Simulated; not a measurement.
Reaction: CHNO (SMILES N=C=O) + H+ → CH2NO+ (SMILES [NH2+]=C=O)
Each species at its own B3LYP-D3(BJ)/def2-TZVP minimum, one conformer.

Total energies in hartree. UHF or UKS for unpaired electrons; spin-orbit terms are left out. Correlated methods leave the cores frozen. No relativity.

| species | HF/cc-pVTZ | CCSD(T)/cc-pVTZ | HF/cc-pVQZ | CCSD(T)/cc-pVQZ | CCSDT(Q)/cc-pVTZ |
|---|---|---|---|---|---|
| 1: CHNO (SMILES N=C=O) | -167.82934 | -168.43244 | -167.84220 | -168.48394 | -168.43434 |
| 2: CH2NO+ (SMILES [NH2+]=C=O) | -168.12484 | -168.72287 | -168.13694 | -168.77151 | -168.72465 |

Problem. Work out the proton affinity (enthalpy at 298 K, B3LYP-D3(BJ) rigid-rotor harmonic-oscillator terms), positive where energy is released in kcal/mol: take Hartree-Fock from cc-pVQZ, extrapolate the CCSD(T) correlation energy as X^-3 (X = 3, 4), and add CCSDT(Q) - CCSD(T) in cc-pVTZ. The further terms named in the bracket sum to -0.01044 hartree. 1 hartree = 627.51 kcal/mol.

Solution. 
Species 1: correlation (64·(-0.64174) - 27·(-0.60310))/37 = -0.66994; step -0.00190; E1 = -167.84220 + (-0.66994) + (-0.00190) = -168.51404
H+ has no electrons: E = 0
Species 2: correlation (64·(-0.63457) - 27·(-0.59803))/37 = -0.66123; step -0.00178; E2 = -168.13694 + (-0.66123) + (-0.00178) = -168.79995
+1·E1 -1·E2 -0.01044 = 0.27547 hartree = 172.9 kcal/mol.
